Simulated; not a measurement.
Two structures of C₂H₁₁NSi, closed shell, reached by relaxing down either side of one saddle point (PBE0-D4/def2-TZVP). Energies are electronic, without zero-point energy. Basis: def2-TZVPP and def2-QZVPP; cores frozen in the correlated methods. Extrapolation: Hartree–Fock as exp(−7.88 √X), correlation as X^−2.97. First:

```
15
angstrom
Si -0.8791 -0.9410 1.0654
H 0.4876 -0.6945 1.5963
H -0.7901 -1.5802 -0.2733
H -1.5176 -1.9388 1.9766
C -1.9295 0.6063 1.0508
H 1.3667 1.5610 -0.4395
N 0.9168 0.8032 -0.9374
C 1.8846 -0.2220 -1.2929
H -2.9400 0.3804 0.7023
H -1.4892 1.3525 0.3890
H -2.0073 1.0286 2.0554
H 0.5005 1.2037 -1.7686
H 1.3758 -1.0293 -1.8238
H 2.7182 0.1247 -1.9189
H 2.3027 -0.6543 -0.3812
```

Second:

```xyz
15
angstrom
Si -0.9119 -0.6953 -0.0461
H 2.0885 1.3270 2.0392
H -1.6371 -1.5118 -1.0721
H -0.4031 -1.6564 0.9727
C -2.1035 0.5378 0.6861
H 1.6515 1.0937 1.4767
N 0.4589 0.1494 -0.6559
C 1.6574 -0.5194 -1.1156
H -2.9834 0.0276 1.0853
H -2.4496 1.2463 -0.0711
H -1.6350 1.1016 1.4954
H 0.2902 1.0259 -1.1253
H 1.5983 -0.8705 -2.1544
H 2.5290 0.1362 -1.0289
H 1.8499 -1.3919 -0.4859
```

(1) Which bonds change from the first to the second?

(2) Give the saddle point's structure and its height above each. (An estimate is asked for; the value comes from the calculation.)

No T1 diagnostic of these runs exceeds 0.011.

Results:

(1) CH₆Si ([CH3][SiH3]) + CH₅N ([CH3][NH2]) → C₂H₉NSi (CN[SiH2]C) + H₂; bonds formed: Si1–N7, H2–H6; bonds broken: Si1–H2, H6–N7.

(2) By the calculation: 1.842 eV above the first and 2.061 eV above the second (CCSD(T) at an estimated basis limit (MP2 extrapolated from triple and quadruple zeta, plus CCSD(T) − MP2 in triple zeta)).
```xyz
15
angstrom
Si -0.5921 -0.4654 0.3729
H 0.6055 0.5515 1.4969
H -1.2545 -1.1650 -0.8037
H -0.1110 -1.6282 1.1582
C -1.9473 0.6497 1.0162
H 0.9276 0.7980 0.4008
N 0.7135 0.3612 -0.6846
C 1.7809 -0.5139 -1.1596
H -2.9343 0.2622 0.7510
H -1.8453 1.6427 0.5683
H -1.8699 0.7751 2.0960
H 0.3425 0.9595 -1.4165
H 1.3872 -1.3253 -1.7765
H 2.5214 0.0466 -1.7318
H 2.2759 -0.9485 -0.2875
```

Labels in which every atom is bracketed show which atoms are joined, not bond orders.

For scale, one of the runs: CCSD(T)/def2-TZVPP, 289 basis functions, launched by `dft run in.yaml --threads 8 --pin off --events-out ev --progress --plain --max-ram 19148MiB`. Time: 2.3 min of wall clock on 8 CPU threads of an Intel Xeon; the host was shared. Peak host memory: 9 GiB.
